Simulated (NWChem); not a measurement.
Al2H2F4; SMILES of its parts [F][AlH][F].[F][AlH][F]

```xyz
8

Al     0.0000     1.2669     0.0000
Al     0.0000    -1.2669     0.0000
H      0.0000     0.0000     1.1800
F      1.4569     2.0432     0.0000
F     -1.4569     2.0432     0.0000
H      0.0000     0.0000    -1.1800
F      1.4569    -2.0432     0.0000
F     -1.4569    -2.0432     0.0000
```
Atoms are numbered in this order, from 1.

All runs: NWChem. Pople sets run with spherical d functions. Geometry: optimised at PBE0/def2-SVP.

For level PBE/6-311++G**:

```yaml
highest occupied level (eV): -9.23
```

Question: Estimate the same quantities for level PBE/6-31G*.

Answer: The highest occupied level (eV) comes out as -8.78.
